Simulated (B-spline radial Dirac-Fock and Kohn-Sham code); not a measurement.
# Rf²⁷⁺: scattering cross sections and density moments

System: rutherfordium as Rf²⁷⁺, [Xe] 4f14 5d9 (predicted ground configuration).

The run's input, task.json:

```json
{"items": [{
  "Z": 104,
  "q": 27,
  "cfg": [[1, 0, 2], [2, 0, 2], [2, 1, 6], [3, 0, 2], [3, 1, 6], [3, 2, 10], [4, 0, 2], [4, 1, 6], [4, 2, 10], [4, 3, 14], [5, 0, 2], [5, 1, 6], [5, 2, 9]],
  "A": 267,
  "rrms": 5.9532,
  "do": ["scatter"],
  "s": [0.0, 0.05, 0.1, 0.15, 0.2, 0.25, 0.3, 0.35, 0.4, 0.45, 0.5, 0.6, 0.7, 0.8, 0.9, 1.0, 1.1, 1.2, 1.4, 1.6, 1.8, 2.0, 2.5, 3.0, 3.5, 4.0, 5.0, 6.0],
  "pz": [0, 0.1, 0.14, 0.2, 0.29, 0.41, 0.59, 0.85, 1.2, 1.7, 2.5, 3.5, 5.0, 7.1, 10.0, 15.0, 21.0, 30.0, 42.0, 60.0, 86.0],
  "hv_scatter": [1000, 2000, 5000, 10000, 17479.3, 20000, 100000, 200000]
}]}
```

Command: `python xray_run.py task.json out`

Calculated with an atomic code on a B-spline grid, using relativistic Hartree-Fock (Dirac-Fock) wave functions, averaged over the configuration.

- Sum of ⟨r⟩: 21.71 bohr
- Sum of ⟨r²⟩: 9.979 bohr²
- Sum of ⟨1/r⟩: 969.15 per bohr
- Langevin diamagnetic susceptibility: -7.90 × 10⁻⁶ cm³/mol
- Lamb shielding (α²/3)Σ⟨1/r⟩: 17200 ppm

Coherent scattering is the Thomson cross section weighted by f₀², without anomalous dispersion; incoherent scattering is Klein-Nishina weighted by S. The Lamb formula is the non-relativistic shielding expression. Electron correlation is left out. A dash stands where the photon energy is too low for the impulse approximation behind that column.

| hν (keV) | coherent (b) | incoherent (b) | incoherent per electron (b) |
| --- | --- | --- | --- |
| 1 | 3920 | – | – |
| 2 | 3849 | – | – |
| 5 | 3417 | – | – |
| 10 | 2476 | 7.068 | 0.0918 |
| 17.4793 | 1524 | 12.91 | 0.168 |
| 20 | 1321 | 14.51 | 0.188 |
| 100 | 134.5 | 28.66 | 0.372 |
| 200 | 41.47 | 27.42 | 0.356 |
